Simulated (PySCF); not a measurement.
**Simulated absorption spectrum**

Species: C5H16N2Si2.
InChI=1S/C5H16N2Si2/c1-4-5(2,3)7-8-6-9-7/h6H,4,8-9H2,1-3H3

Computed with TDDFT CAM-B3LYP/def2-SVPD, vertical, gas phase, core orbitals frozen in the response in PySCF. One conformer (not necessarily the lowest) at the PBE0-D3(BJ)/def2-SVP geometry, without solvent, vibrations or thermal averaging. Torsions of this conformer, `[CH3:1][CH2:2][C:3]([CH3:4])([CH3:5])[N:6]1[SiH2:7][NH:8][SiH2:9]1`: C1–C2–C3–C4 -179°, C2–C3–N6–Si7 49°.

Each state is given a Gaussian of 0.4 eV full width at half maximum, with ε(max) = 2.175×10⁸ f / Δν̃ (Δν̃ the width in cm⁻¹). The width is an assumption, not a result. The curve ends short of the highest state used, and states not computed would add to its high-energy end.

| λ (nm) | ε (L mol⁻¹ cm⁻¹) |
| --- | --- |
| 176.2 | 1142 |
| 179.6 | 849 |
| 182.9 | 455 |
| 186.3 | 237 |
| 189.7 | 199 |
| 193.1 | 174 |
| 196.4 | 120 |
| 199.8 | 91 |
| 203.2 | 135 |
| 206.6 | 233 |
| 210.0 | 323 |
| 213.3 | 370 |
| 216.7 | 413 |
| 220.1 | 490 |
| 223.5 | 565 |
| 226.8 | 569 |
| 230.2 | 474 |
| 233.6 | 325 |
| 237.0 | 184 |
| 240.4 | 88 |
| 243.7 | 36 |
| 247.1 | 13 |
| 250.5 | 4 |
| 253.9 | 1 |

(1) Where are the band maxima, and which computed states make them?

(2) On this curve, what absorbance would a 10⁻³ mol/L sample give at 193 nm over a 1 cm path?

(3) Coming from long wavelengths, where does ε first pass 100 L mol⁻¹ cm⁻¹?

## Answers

(1) 225 nm (5.50 eV), ε about 580, made up of S1 (95%) (ε in L mol⁻¹ cm⁻¹; maxima over ε = 5, shares over 10%). At its high-energy end, 7.04 eV, the curve is still rising (ε about 1100, from S4, S5 and S6). The states used: S1 5.48 eV (f 0.0082); S2 5.87 eV (f 0.0045); S3 6.48 eV (f 0.0027); S4 6.97 eV (f 0.0063); S5 7.00 eV (f 0.0054); S6 7.18 eV (f 0.0069); S7 7.30 eV (f 0.0003); S8 7.32 eV (f 0.0003); S9 7.45 eV (f 0.013); S10 7.64 eV (f 0.020).

(2) 193 nm is 6.424 eV, where ε is about 180 L mol⁻¹ cm⁻¹, so A = ε c l ≈ 0.18 (Beer–Lambert, with the gas-phase spectrum and the assumed width).

(3) At about 240 nm (5.17 eV), 0.31 eV below S1.

The vertical ionisation energy (ΔSCF) is 8.43 eV, 0.79 eV above S10.

Run time: the TDDFT CAM-B3LYP/def2-SVPD run behind this (25 atoms in its input) took 9.8 min on one thread of AMD EPYC 7R43, with a peak memory of 1.8 GiB. The host was shared with other jobs, which can slow a run.
